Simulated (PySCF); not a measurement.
Choosing a molecule for a target property.

Each SMILES stands for a single optimised conformer of the isolated species, non-relativistic unless stated. Electronic properties by PySCF.

The conformers computed, where there is a choice (atom-mapped SMILES and torsion angles):
- `[CH3:1][CH2:2][S:3][SiH2:4][CH2:5][CH2:6][SiH3:7]`: C1–C2–S3–Si4 70°, C2–S3–Si4–C5 -100°, S3–Si4–C5–C6 -56°, Si4–C5–C6–Si7 178°
- `[CH2:1]=[CH:2][CH2:3][P@@:4](=[CH2:5])([CH:6]=[CH2:7])[CH2:8][CH3:9]`: C1–C2–C3–P4 102°, C2–C3–P4–C5 -73°, C3–P4–C6–C7 138°, C3–P4–C8–C9 61°
- `[CH2:1]=[CH:2][P@:3]([CH3:4])(=[O:5])[c:6]1[cH:7][cH:8][cH:9][cH:10][cH:11]1`: C1–C2–P3–C4 125°, C2–P3–C6–C7 123°

The conformers of `CC(C)[C@@H]1[C@H]2C=CC[C@H]21` and `CCP(C)C1=CCCC1` aren't listed.

Question: Wanted: HOMO–LUMO gap above 6.8 eV (PBE0/pcSseg-1) and HOMO energy below -6.6 eV (PBE0/pcSseg-1), at GFN2-xTB geometries. Which candidate meets both?
A. `CCS[SiH2]CC[SiH3]`
B. `C=CC[P@@](=C)(C=C)CC`
C. `C=C[P@](C)(=O)C1=CC=CC=C1`
D. `CC(C)[C@@H]1[C@H]2C=CC[C@H]21`
E. `CCP(C)C1=CCCC1`

Answer: A. Computed values:
| species | HOMO–LUMO gap | HOMO energy |
| --- | --- | --- |
| C=CC[P@@](=C)(C=C)CC | 4.51 eV | -5.11 eV |
| CCP(C)C1=CCCC1 | 6.41 eV | -6.09 eV |
| C=C[P@](C)(=O)C1=CC=CC=C1 | 6.63 eV | -7.58 eV |
| CC(C)[C@@H]1[C@H]2C=CC[C@H]21 | 7.05 eV | -6.49 eV |
| CCS[SiH2]CC[SiH3] | 7.22 eV | -6.73 eV |

Cost: 5 timed runs behind this (PBE0/pcSseg-1 NMR shielding; inputs of 21 to 24 atoms) took 48 s to 2.1 min of wall time each (median 66 s), on one thread of Arm Neoverse N1 or Arm Neoverse V1 (where recorded). Some hosts were shared with other jobs, which can slow a run.
